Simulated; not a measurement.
Reactions of CH8BGaSn (`C[BH][SnH2][GaH2]`).

Gas-phase electronic energies from the program, PBE0-D4/def2-TZVP geometries. CCSD(T)/CBS is the MP2 limit (def2-TZVPP, def2-QZVPP) plus CCSD(T) − MP2 in def2-TZVPP, frozen cores. This one scheme is used for every species. Functionals use def2-TZVPP. B3LYP here is the variant with VWN-RPA as its local correlation; programs differ in this. Elements past krypton have def2 core potentials. For Br, Ga, Sn outer-core shells are correlated without core-valence functions, which leaves a few kJ/mol of doubt a bond. Scalar relativity is left out up to krypton. One conformer a species, not always the lowest. Close contacts that the SMILES don't draw, and that count in the energies: Br···B 2.47 Å in `CBCBr`.

| reaction | ωB97M-V (kJ/mol) | B3LYP-D4 (kJ/mol) |
| --- | --- | --- |
| `C[BH][SnH2][GaH2]` + `C[SiH2]N` → `CBN[SiH2]C` + `[GaH2][SnH3]` | -146 | -144 |
| `C[BH][SnH2][GaH2]` + `CBr` → `CBCBr` + `[GaH2][SnH3]` | -24 | -19 |
| `C[BH][SnH2][GaH2]` + `N[SiH]1C=N1` → `[GaH2][SnH3]` + `CB[Si]1(N)C=N1` | 4 | -3 |
| `C[BH][SnH2][GaH2]` + `CC(C)F` → `CBC(C)F` + `[CH3][SnH2][GaH2]` | -12 | -10 |
| `C[BH][SnH2][GaH2]` + `CCO` → `CBCO` + `[CH3][SnH2][GaH2]` | -22 | -18 |
| `C[BH][SnH2][GaH2]` + `C=N` → `C=NBC` + `[GaH2][SnH3]` | -121 | -127 |
| `C[BH][SnH2][GaH2]` + `CC(C)N` → `CBC(C)N` + `[CH3][SnH2][GaH2]` | -16 | -13 |
| `C[BH][SnH2][GaH2]` + `O[SiH2][SiH3]` → `CB[SiH](O)[SiH3]` + `[GaH2][SnH3]` | 12 | 12 |
| `C[BH][SnH2][GaH2]` + `CC1=CB1` → `CBC1=CB1` + `[CH3][SnH2][GaH2]` | -61 | -60 |
| `C[BH][SnH2][GaH2]` + `C[SiH](F)F` → `[CH3][SnH2][GaH2]` + `CB[SiH](F)F` | 60 | 57 |

Give the CCSD(T)/CBS values in the same order. (An estimate is asked.)

The program gave: -136, -17, 10, -6, -16, -107, -10, 20, -57, 60 kJ/mol.

Largest T1 diagnostic: 0.018, for `CB[Si]1(N)C=N1`.

Wall times of runs on species here (5 to 15 atoms): PBE0-D4/def2-TZVPP single point (23 runs), 0.8 to 12 s each on 2 to 4 threads, plus one NVIDIA H100 GPU for one of the runs; PBE0-D4/def2-TZVP vibrational analysis (17 runs), 11 s to 4.2 min each on 2 to 4 threads, plus one NVIDIA H100 GPU for one of the runs. They ran on various AMD EPYC, Arm Neoverse and Intel Xeon processors (where recorded). Some hosts and some GPUs were shared with other jobs. The program was a development build.
